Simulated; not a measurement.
Values are calculated unless marked as measured or tabulated.
All-electron atom: Fl I in [Rn] 5f14 6d9 7s2 7p3 (a chosen configuration; the ground configuration is not known). Code: a radial shooting solver on a logarithmic mesh with Libxc functionals. Model: scalar-relativistic Kohn-Sham, PBE, spin-polarised, spherical densities, point nucleus; open shells are filled with parallel spins first (spin-orbit coupling, left out, can overturn this in heavy ions).

Local quantities along the radius. ELF = 1/(1 + alpha^2) is the electron localisation function; alpha = (tau - tau_W)/tau_unif compares the Pauli kinetic energy density with that of the uniform gas (summed over spins). tau is taken from the large components.

r (bohr)     ELF     alpha
0.0005166  1.000  0.009450
0.0007114  1.000   0.01225
0.0009797  1.000   0.01639
0.00136    0.999   0.02312
0.001873   0.999   0.03429
0.002579   0.997   0.05494
0.003552   0.991   0.09724
0.004892   0.964    0.1939
0.006791   0.837    0.4407
0.009352   0.517    0.9659
0.01288    0.330     1.424
0.01774    0.481     1.039
0.02442    0.724    0.6168
0.0339     0.715    0.6318
0.04669    0.414     1.190
0.0643     0.434     1.141
0.08855    0.691    0.6683
0.1219     0.471     1.059
0.1693     0.446     1.115
0.2331     0.699    0.6557
0.321      0.353     1.353
0.4421     0.535    0.9316
0.6088     0.596    0.8227
0.8384     0.439     1.130
1.164      0.542    0.9183
1.603      0.495     1.010
2.207      0.466     1.071
3.04       0.576    0.8581
4.186      0.594    0.8276
5.811      0.294     1.550
8.003      0.031     5.595
11.02      0.000     44.89

On this mesh the ELF has minima near r = 0.013, 0.055, 0.14, 0.38, 0.84, 1.9 bohr, which separate the shells, and maxima near 0.029 (0.76), 0.089 (0.69), 0.23 (0.70), 0.52 (0.65), 1.2 (0.54), 3.6 (0.62).

The calculation behind this needed 0.56 s of wall time on one thread (processor not recorded).
